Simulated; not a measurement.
Consider the isomerisation: `CSC(=N)BO` → `CC(=N)SBO`.

Calculated with an electronic-structure code (gas phase, PBE0-D4/def2-TZVP geometries, no zero-point term in ΔE). CBS: MP2 limit from def2 TZ/QZ plus the TZ coupled-cluster correction, frozen cores. Functionals use def2-TZVPP. One conformer a species, not always the lowest.

`CSC(=N)BO`:

```xyz
12

C    -0.310   -1.374   -1.525
S    -0.938   -1.320    0.161
C    -0.247    0.132    0.849
N    -0.482    0.489    2.053
B     0.726    1.142    0.073
O     1.132    2.185    0.801
H     0.776   -1.451   -1.547
H    -0.737   -2.278   -1.960
H    -0.640   -0.514   -2.105
H    -1.099   -0.137    2.570
H     1.094    1.032   -1.056
H     0.726    2.094    1.686
```

`CC(=N)SBO`:

```xyz
12

C    -0.976    1.256    0.054
C    -1.152   -0.185   -0.282
N    -2.282   -0.640   -0.610
S     0.264   -1.290   -0.223
B     1.716   -0.337    0.296
O     2.913   -0.952    0.415
H    -0.606    1.377    1.074
H    -1.942    1.747   -0.047
H    -0.251    1.727   -0.613
H    -2.260   -1.638   -0.812
H     1.663    0.827    0.540
H     2.913   -1.891    0.209
```

```json
{"species": "`CSC(=N)BO`", "r2SCAN-D4 energy (Eh)": "-632.83045"}
{"species": "`CC(=N)SBO`", "r2SCAN-D4 energy (Eh)": "-632.85796"}
```

(1) Work out ΔE.

Largest T1 diagnostic among the species: 0.015.

## Answers

(1) ΔE = (-632.85796) − (-632.83045) = -0.02751 Eh = -72.2 kJ/mol. CCSD(T)/CBS gives -69.8 kJ/mol.

In def2-TZVPP, CCSD(T) changes the Hartree–Fock value by +7.9 kJ/mol (the triples alone add +1.3 kJ/mol) and MP2 changes it by +5.3 kJ/mol. From PBE to PBE0 (25 % exact exchange), in def2-TZVPP and without D4, ΔE moves by −3.5 kJ/mol.

Wall times of runs on species here (12 atoms): PBE0-D4/def2-TZVPP single point (2 runs), 3.2 to 3.8 s each; r2SCAN-D4/def2-TZVPP single point (2 runs), 4.2 to 6 s each; PBE0-D4/def2-TZVP relaxation (2 runs), 29 to 38 s each; PBE0-D4/def2-TZVP vibrational analysis, 3.8 min; CCSD(T)/def2-TZVPP single point (2 runs), 2.9 to 5.2 min each. They ran on 4 threads of Arm Neoverse V1 or Intel Xeon Platinum 8375C. The hosts were shared with other jobs. The program was a development build.
